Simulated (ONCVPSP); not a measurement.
Cs ONCV: all-electron and pseudo phase curves

caesium, optimised norm-conserving Vanderbilt (ONCV), made with ONCVPSP 4.0.1 (LDA (Perdew-Zunger), scalar-relativistic). Core [Kr] 4d10, reference 5s2 5p6 6s0.75 (charge +0.25). Waves: 5s+6s: rc 3.15 bohr, ncon 4, nbas 7, qcut 4.5 1/bohr, 2 projectors; 5p: rc 2.75 bohr, ncon 4, nbas 7, qcut 5.6 1/bohr, 2 projectors, debl 2.5 Ha; d scattering state at 0.39 Ha: rc 2.70 bohr, ncon 4, nbas 7, qcut 4.1 1/bohr, 2 projectors, debl 2.8 Ha; f scattering state at 0.14 Ha: rc 3.00 bohr, ncon 3, nbas 7, qcut 3.4 1/bohr, 2 projectors, debl 1.4 Ha. Local part: polynomial inside 2.20 bohr (lpopt 5, dvloc0 1 Ha). Core correction: Teter function, fcfact 5, rcfact 1.3.

In the d channel the program set the typed energies aside and used 0.050, 2.850 Ha.

The phase is arctan(r·R′/R) of the radial function R(r), unwrapped; energies in Ha, scanned from -3 to 5 Ha. A pole is an energy at which the radial function vanishes at the test radius. The pseudo phase is shifted by a multiple of π to meet the all-electron one at the reference energy, and phase errors are pseudo minus all-electron; the curves can meet again beyond the range given. Levels narrower than the energy grid can be missing from the lists of poles. n/a: not evaluated, since a narrow level or a reset projector energy made the automatic matching unsafe.

| channel | radius (bohr) | reference energy (Ha) | poles, all-electron | poles, pseudo | unbroken range about the reference energy with phases within 0.05 rad | phase error 1 Ha above the reference energy (rad) |
| --- | --- | --- | --- | --- | --- | --- |
| s | 3.20 | -0.11 | -0.97, 1.45 | -0.97, 1.44, 3.36 | below 2.2 | -0.001 |
| p | 2.79 | -0.54 | -0.21, 3.14 | -0.21, 3.14 | below 4.8 | +0.001 |
| d | 2.74 | 0.05 | 0.89, 4.53 | 0.89, 4.46 | n/a | n/a |
| f | 3.05 | 0.14 | 0.40, 1.91, 4.75 | 0.42, 1.95 | below 0.4 | +0.029 |

Phases in the d channel:

| E (Ha) | all-electron | pseudo |
| --- | --- | --- |
| -2.98 | 1.385 | -1.754 |
| -2.54 | -1.770 | -1.773 |
| -2.10 | -1.799 | -1.801 |
| -1.66 | -1.841 | -1.842 |
| -1.22 | -1.911 | -1.913 |
| -0.78 | -2.066 | -2.068 |
| -0.34 | -2.649 | -2.651 |
| 0.10 | -4.162 | -4.162 |
| 0.54 | -4.582 | -4.583 |
| 0.98 | -4.737 | -4.738 |
| 1.42 | -4.864 | -4.866 |
| 1.86 | -5.093 | -5.098 |
| 2.30 | -6.281 | -6.294 |
| 2.74 | -7.466 | -7.466 |
| 3.18 | -7.677 | -7.677 |
| 3.62 | -7.762 | -7.763 |
| 4.06 | -7.812 | -7.816 |
| 4.50 | -7.851 | -7.858 |
| 4.94 | -7.888 | -7.901 |

Run time: the ONCVPSP run behind this took 5.8 s of wall time on one thread (processor not recorded).
